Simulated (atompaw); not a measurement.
Fe (Z = 26): PAW (atompaw) pseudisation with PBE, scalar-relativistic reference atom.

atompaw 4.2.0.5 was run on this input:

```
Fe 26
GGA-PBE scalarrelativistic loggrid 1500 logderivrange -3 5 201
4 4 3 0 0 0
4 0 1.5
4 1 0.5
3 2 6
0 0 0
c
c
c
v
c
c
v
v
2
3.00 2.20 2.85 2.05
y
0.05
n
y
3.7
n
y
4.3
n
custom rrkj vanderbiltortho besselshape
bessel
3.00
3.00
3.00
3.00
1.95
1.95
PWSCFOUT
UPFDX 0.0125d0 UPFXMIN -7.d0 UPFZMESH 26.d0
END
```

Command:

```bash
atompaw < Fe.input > Fe.log
```

The program printed (summary file):

```
Completed calculations for Fe (AE)

 Exchange-correlation type: GGA, Perdew-Burke-Ernzerhof

 Radial integration grid is logarithmic
 r0 =   3.1899155E-04 h =   8.2937802E-03   n =      1500 rmax =   8.0000000E+01

 Scalar relativistic calculation

 AEatom converged in  45 iterations
   nz     =  26.00
   delta  =       4.781802254397E-17

 All Electron Orbital energies:
  n  l      occupancy      energy
  1  0      2.0000000E+00 -5.1447875E+02
  2  0      2.0000000E+00 -6.0312458E+01
  3  0      2.0000000E+00 -6.9770819E+00
  4  0      1.5000000E+00 -4.3089872E-01
  2  1      6.0000000E+00 -5.1399302E+01
  3  1      6.0000000E+00 -4.4801667E+00
  4  1      5.0000000E-01 -1.2893315E-01
  3  2      6.0000000E+00 -6.1651203E-01

 Total energy
   Total                    :    -2544.75128346592601

 ---
 Completed calculations for Fe (SC)

 Exchange-correlation type: GGA, Perdew-Burke-Ernzerhof

 Radial integration grid is logarithmic
 r0 =   3.1899155E-04 h =   8.2937802E-03   n =      1500 rmax =   8.0000000E+01

 Scalar relativistic calculation

 SCatom converged in   2 iterations
   nz     =  26.00
   delta  =       2.096764095053E-18

 Valence Electron Orbital energies:
  n  l      occupancy      energy
   4  0      1.5000000E+00 -4.3089872E-01
   4  1      5.0000000E-01 -1.2893315E-01
   3  2      6.0000000E+00 -6.1651203E-01

 Total energy
   Total                    :    -2544.75128346513566
   Valence                  :     -140.89789864822882

 PAW parameters:
       lmax =            2
         rc =    3.0218882185338609
        irc =         1105
   rc_shape =    2.2048932958304786
    rc_vloc =    2.8514256646218237
    rc_core =    2.0633253916836054
   Vloc: truncated form - Vps(r)=A.sin(qr)/r for r<rc
   Projector type: RRKJ pseudization + Vanderbilt ortho.
   Bessel compensation charge shape zeroed at   2.2049E+00

 Number of basis functions     6
 No.   n  nodes  l      Energy         Cp coeff         Occ
  1    4    3    0   -0.4308987E+00  0.1419125E+03  0.1500000E+01
  2  999    4    0    0.5000000E-01  0.7028592E+01  0.0000000E+00
  3    4    2    1   -0.1289331E+00  0.3670282E+02  0.5000000E+00
  4  999    3    1    0.3700000E+01  0.4361842E+00  0.0000000E+00
  5    3    0    2   -0.6165120E+00  0.1685910E+01  0.6000000E+01
  6  999    1    2    0.4300000E+01 -0.7025065E+01  0.0000000E+00

 Eigenvalues of overlap operator (in the basis of projectors):
    1        5.45518584E-02
    2        3.64402097E-01
    3        6.37085103E-01
    4        4.11934877E+00
    5        5.77993025E+01
    6        6.63537407E+02

 Orbital leakage outside PAW augmentation regions
   orb  is_core?  %out_of_sphere
   1 0    T           0.00
   2 0    T           0.00
   3 0    T           0.00
   4 0    F          40.88
   2 1    T           0.00
   3 1    T           0.01
   4 1    F          72.95
   3 2    F           1.96

 Summary of PAW energies
   Total valence energy     :   -140.89790003176742
   Smooth energy            :     19.43380589340296
   One center               :   -160.33170592517038
   Smooth kinetic           :     12.01186819968800
   Vloc energy              :      5.32848086290964
   Smooth exch-corr         :     -3.65506360512635
   One-center xc            :   -107.37494264526329
```

The run took about 12 s on one core of a shared server CPU.
